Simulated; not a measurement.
**1,2-elimination**

Start structure (SiH4SO2, closed shell), relaxed at PBE0-D4/def2-TZVP:

Si1  (0.336, 0.076, -0.062)
H2  (1.510, -0.378, -0.834)
S3  (-1.429, -0.931, -0.726)
H4  (-0.835, -2.136, -0.768)
O5  (0.019, 1.674, -0.220)
O6  (0.722, -0.224, 1.491)
H7  (-0.374, 1.977, -1.039)
H8  (0.052, -0.057, 2.157)
(Å)

The step: SiH₄SO₂ ([OH][SiH]([OH])[SH]) → SiH₂SO₂ ([OH][Si]([OH])[S]) + H₂; bonds formed: H2–H4; bonds broken: Si1–H2, S3–H4. Computed with an electronic-structure code (basis: def2-TZVPP and def2-QZVPP); correlated methods freeze the cores. Extrapolation: Hartree–Fock as exp(−7.88 √X), correlation as X^−2.97. Energies below are by CCSD(T) at an estimated basis limit (MP2 extrapolated from triple and quadruple zeta, plus CCSD(T) − MP2 in triple zeta).

Problem. What are the electronic barrier and the energy of the step, from the start structure to the end structure? (An estimate is asked for; the value comes from the calculation.)

Solution. By the calculation: Barrier 195.4 kJ/mol; step energy 103.6 kJ/mol (uphill); reverse barrier, their difference, 91.9 kJ/mol. Barrier and step energy count from the start structure, the reverse barrier from the end structure.

The saddle point: One imaginary mode of 1131i cm⁻¹.
```csv
pair,start (Å),saddle (Å),end (Å)
H2–H4,2.93,1.00,0.75
Si1–H2,1.48,1.69,2.98
S3–H4,1.34,1.81,3.38
```

Zero-point energy (harmonic, PBE0-D4): ZPE is 124.1 kJ/mol at the start and 118.0 kJ/mol at the saddle, so the barrier goes from 195.4 to 189.3 kJ/mol.

First-order rate constant out of the start structure at 298 K by transition-state theory, with harmonic vibrational free energies alone and no tunnelling: ΔA‡ = 191.6 kJ/mol, so k = (kB T/h) exp(−ΔA‡/kB T) ≈ 10^-21 s⁻¹ (an order of magnitude at best: rotation, the number of equivalent paths and anharmonicity are left out).

No T1 diagnostic of these runs exceeds 0.014.

Labels in which every atom is bracketed show which atoms are joined, not bond orders.

For scale, one of the runs: CCSD(T)/def2-TZVPP, 202 basis functions, launched by `dft run in.yaml --threads 4 --pin off --events-out ev --progress --plain --max-ram 9574MiB`. Hardware: 4 CPU threads of an Arm Neoverse V1, shared host. Wall time 58 s; peak host memory 2.5 GiB.
